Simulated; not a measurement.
C10H12CoF6O6⁺, that is cis-Co(H2O)2(tfac)2 with one electron fewer. The state is a quintet with charge 1. Geometry PBE-D4/def2-SVP; atoms count from 1.

Cartesian coordinates in Å:
```
Co 1.0183 -0.2435 -0.6393
O 1.7059 -0.1245 -2.6744
H 1.7686 0.8503 -2.7810
H 1.0412 -0.4132 -3.3321
O 3.0223 -0.7417 -0.2491
H 3.5755 -0.7649 -1.0565
H 3.0268 -1.6609 0.0950
O -0.8420 -0.2709 -1.3871
C -1.7886 -0.9808 -0.9079
C -3.1910 -0.4829 -1.0908
C -1.5591 -2.2050 -0.2005
C -0.2790 -2.7376 -0.0090
C -0.1114 -4.1369 0.6238
F 0.3945 -4.9789 -0.2944
F -1.2805 -4.6274 1.0665
F 0.7465 -4.0585 1.6556
O 0.8306 -2.1838 -0.3294
H -3.2492 0.2262 -1.9361
H -3.4695 0.0631 -0.1614
H -3.9161 -1.3086 -1.2175
H -2.4231 -2.7841 0.1492
O 1.3877 1.7037 -0.8234
C 1.0871 2.6971 -0.0692
C 1.5211 4.0575 -0.5297
C 0.3615 2.5402 1.1451
C -0.0179 1.2828 1.6290
C -0.9432 1.1640 2.8589
F -2.1344 0.6750 2.4351
F -1.1544 2.3527 3.4439
F -0.4292 0.3154 3.7558
O 0.2787 0.1530 1.1131
H 1.1792 4.2301 -1.5703
H 2.6306 4.0971 -0.5482
H 1.1458 4.8654 0.1227
H 0.0666 3.4306 1.7137
```

Single mean-field runs in def2-TZVP are fitted with def2-universal-jkfit. The name describes the quartet; other states may take another shape.

Q: Estimate the Mulliken populations of the heavy atoms from the PBE0/def2-TZVP orbitals of the program.

A: 
| atom | charge (e) | spin (α − β) | d electrons |
| --- | --- | --- | --- |
| Co1 | 0.67 | 3.05 | 7.15 |
| O2 | -0.57 | 0.05 | – |
| O5 | -0.56 | 0.05 | – |
| O8 | -0.36 | 0.17 | – |
| C9 | 0.37 | -0.03 | – |
| C10 | -0.39 | 0.01 | – |
| C11 | -0.29 | 0.21 | – |
| C12 | 0.30 | -0.06 | – |
| C13 | 0.44 | 0.01 | – |
| F14 | -0.13 | 0.00 | – |
| F15 | -0.14 | 0.00 | – |
| F16 | -0.14 | 0.00 | – |
| O17 | -0.37 | 0.20 | – |
| O22 | -0.41 | 0.13 | – |
| C23 | 0.44 | -0.03 | – |
| C24 | -0.40 | 0.01 | – |
| C25 | -0.40 | 0.07 | – |
| C26 | 0.30 | -0.03 | – |
| C27 | 0.46 | 0.02 | – |
| F28 | -0.15 | 0.00 | – |
| F29 | -0.14 | 0.00 | – |
| F30 | -0.12 | 0.00 | – |
| O31 | -0.35 | 0.19 | – |
Mulliken values depend strongly on the basis.

Q: Where does the spin sit?

A: Summed by element: Co 3.05, O 0.79, H -0.02, C 0.18, F 0.00, of 4 unpaired in all. Largest on single atoms: Co1 3.05, C11 0.21, O17 0.20.

Q: And the Mayer bond orders between heavy atoms (over 0.3)?

A: Co1–O2 0.36 (2.15 Å); Co1–O5 0.39 (2.10 Å); Co1–O8 0.58 (2.01 Å); Co1–O17 0.62 (1.97 Å); Co1–O22 0.55 (1.99 Å); Co1–O31 0.63 (1.94 Å); O8–C9 1.43 (1.28 Å); C9–C10 1.02 (1.50 Å); C9–C11 1.19 (1.43 Å); C11–C12 1.41 (1.40 Å); C12–C13 1.01 (1.54 Å); C12–O17 1.38 (1.28 Å); C13–F14 1.16 (1.34 Å); C13–F15 1.16 (1.34 Å); C13–F16 1.16 (1.34 Å); O22–C23 1.38 (1.28 Å); C23–C24 0.99 (1.50 Å); C23–C25 1.28 (1.42 Å); C25–C26 1.44 (1.40 Å); C26–C27 1.00 (1.54 Å); C26–O31 1.35 (1.28 Å); C27–F28 1.12 (1.36 Å); C27–F29 1.16 (1.34 Å); C27–F30 1.18 (1.34 Å).
